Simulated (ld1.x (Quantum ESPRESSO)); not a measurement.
## Nd TM: all-electron and pseudo phase curves

- Element: Nd
- Generator: ld1.x (Quantum ESPRESSO) 7.5
- Type: norm-conserving Troullier–Martins (Kleinman–Bylander form)
- Functional: BP86
- Relativity: scalar-relativistic
- Frozen core: [Kr] 4d10 5s2
- Valence charge: 12
- Reference configuration: 4f4 5p6 5d0 6s2 6p0
- Partial waves: 6s (bound): rc 3.65 bohr; 5d (bound, empty): rc 3.95 bohr; 4f (bound): rc 1.25 bohr; 5p (bound): rc 1.75 bohr
- Local potential: the p channel
- Core correction: Bessel-smoothed model core inside 0.60 bohr

The phase is arctan(r·u′/u) with u = r·R(r), unwrapped; energies in Ry, scanned from -4 to 5 Ry. A pole is an energy at which the radial function vanishes at the test radius. The pseudo phase is shifted by a multiple of π to meet the all-electron one at the reference energy, and phase errors are pseudo minus all-electron; the curves can meet again beyond the range given. Levels narrower than the energy grid can be missing from the lists of poles.

**Question.** For each channel, where are the poles, and over which energies does the pseudopotential scatter like the atom?

**Answer.**

```json
{"channel": "s", "radius (bohr)": "4.31", "reference energy (Ry)": "-0.27", "poles, all-electron": "-2.98, 0.42, 3.69", "poles, pseudo": "-0.33, 0.47, 3.58", "unbroken range about the reference energy with phases within 0.05 rad": "-0.3 to 1.3", "phase error 1 Ry above the reference energy (rad)": "+0.019"}
{"channel": "p", "radius (bohr)": "4.31", "reference energy (Ry)": "-1.63", "poles, all-electron": "-1.62, 1.05, 4.52", "poles, pseudo": "-1.62, 1.03, 4.38", "unbroken range about the reference energy with phases within 0.05 rad": "below 2.2", "phase error 1 Ry above the reference energy (rad)": "-0.000"}
{"channel": "d", "radius (bohr)": "4.31", "reference energy (Ry)": "-0.15", "poles, all-electron": "0.05, 2.28", "poles, pseudo": "0.05, 2.41", "unbroken range about the reference energy with phases within 0.05 rad": "below 0.8", "phase error 1 Ry above the reference energy (rad)": "+0.074"}
{"channel": "f", "radius (bohr)": "4.31", "reference energy (Ry)": "-0.14", "poles, all-electron": "-0.12, 1.60, 4.22", "poles, pseudo": "-0.12, 1.64, 4.48", "unbroken range about the reference energy with phases within 0.05 rad": "below 2.3", "phase error 1 Ry above the reference energy (rad)": "+0.026"}
```

Note: ghost state, extra bound levels that the all-electron valence spectrum of the same l lacks: s at -4.4 eV. A true bound ghost makes a file unfit for plane-wave use.

Phases in the d channel:

| E (Ry) | all-electron | pseudo |
| --- | --- | --- |
| -4.00 | 1.454 | 1.454 |
| -3.76 | 1.450 | 1.450 |
| -3.52 | 1.446 | 1.446 |
| -3.28 | 1.441 | 1.441 |
| -3.04 | 1.436 | 1.436 |
| -2.80 | 1.430 | 1.430 |
| -2.56 | 1.423 | 1.423 |
| -2.32 | 1.415 | 1.415 |
| -2.08 | 1.406 | 1.406 |
| -1.84 | 1.395 | 1.395 |
| -1.60 | 1.380 | 1.381 |
| -1.36 | 1.362 | 1.362 |
| -1.12 | 1.337 | 1.337 |
| -0.88 | 1.299 | 1.299 |
| -0.64 | 1.230 | 1.230 |
| -0.40 | 1.032 | 1.032 |
| -0.16 | -0.775 | -0.775 |
| 0.08 | -1.600 | -1.599 |
| 0.32 | -1.774 | -1.770 |
| 0.56 | -1.944 | -1.933 |
| 0.80 | -2.331 | -2.280 |
| 1.04 | -3.557 | -3.401 |
| 1.28 | -4.293 | -4.237 |
| 1.52 | -4.506 | -4.478 |
| 1.76 | -4.604 | -4.583 |
| 2.00 | -4.663 | -4.645 |
| 2.24 | -4.705 | -4.688 |
| 2.48 | -4.742 | -4.723 |
| 2.72 | -4.777 | -4.754 |
| 2.96 | -4.817 | -4.785 |
| 3.20 | -4.870 | -4.821 |
| 3.44 | -4.956 | -4.869 |
| 3.68 | -5.152 | -4.945 |
| 3.92 | -5.938 | -5.100 |
| 4.16 | -7.247 | -5.610 |
| 4.40 | -7.569 | -6.996 |
| 4.64 | -7.682 | -7.493 |
| 4.88 | -7.740 | -7.644 |

The calculation behind this needed 3.4 s on one thread (processor not recorded).
